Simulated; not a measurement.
The numbers below are computed, except where a source is named.
Species: neutral rutherfordium. Configuration: [Rn] 5f13.5 6d2 7s2 7p0.5 (fractional occupations, a model configuration). Code: a radial shooting solver on a logarithmic mesh with Libxc functionals. Model: scalar-relativistic Kohn-Sham, PBE, spin-polarised, spherical densities, point nucleus; open shells are filled with parallel spins first (spin-orbit coupling, left out, can overturn this in heavy ions).

Radial electron density D(r) = 4 pi r^2 rho(r):

r (bohr)   D(r) (e/bohr)   spin D(r)
0.0008021          35.04  -0.0000251
0.0009413          41.85  -0.0000297
0.001114           50.15  -0.0000353
0.001317           59.69  -0.0000415
0.001558           70.47  -0.0000483
0.001843           82.39  -0.0000557
0.00218            95.26  -0.0000634
0.002579           108.7  -0.0000712
0.003027           121.5  -0.0000785
0.003581           134.1  -0.0000858
0.004236           145.0  -0.0000931
0.005011           153.1   -0.000101
0.005927           157.4   -0.000111
0.007011           157.4   -0.000126
0.008294           153.2   -0.000148
0.009733           146.5   -0.000178
0.01151            139.1   -0.000211
0.01362            134.9   -0.000221
0.01611            137.7   -0.000141
0.01906            149.7    0.000175
0.02255            169.9    0.000996
0.02667            192.8     0.00276
0.0313             208.8     0.00585
0.03702            211.8      0.0112
0.0438             199.0      0.0191
0.05181            179.1      0.0293
0.06129            168.2      0.0403
0.0725             176.9      0.0500
0.08576            198.3      0.0575
0.1006             209.5      0.0661
0.119              194.2      0.0867
0.1408             160.2       0.130
0.1666             138.2       0.191
0.1971             144.6       0.234
0.2331             158.5       0.207
0.2758             147.0       0.102
0.3236             110.5     0.00595
0.3828             73.66      0.0376
0.4528             59.34       0.252
0.5357             59.60       0.526
0.6337             56.56       0.671
0.7496             45.85       0.635
0.8867             33.69       0.550
1.041              24.63       0.566
1.231              17.43       0.713
1.456              11.55       0.896
1.723              7.022       0.998
2.038              4.119       0.970
2.41               2.566       0.843
2.851              1.754       0.671
3.346              1.234       0.501
3.958             0.7846       0.340
4.682             0.4369       0.212
5.539             0.2132       0.123
6.552            0.09364      0.0655
7.751            0.03790      0.0315
9.169            0.01396      0.0129
10.76           0.004665     0.00454
12.73           0.001171     0.00116
15.06          0.0002175    0.000217

D(r) has 5 maxima, at r = 0.00642, 0.0350, 0.101, 0.239, 0.549 bohr, and minima at 0.0141, 0.0623, 0.173, 0.479 bohr, inside which lie 1.81, 10.67, 30.29, 63.32 electrons.

Timing: the calculation behind this needed 0.42 s (wall time) on one thread (processor not recorded).
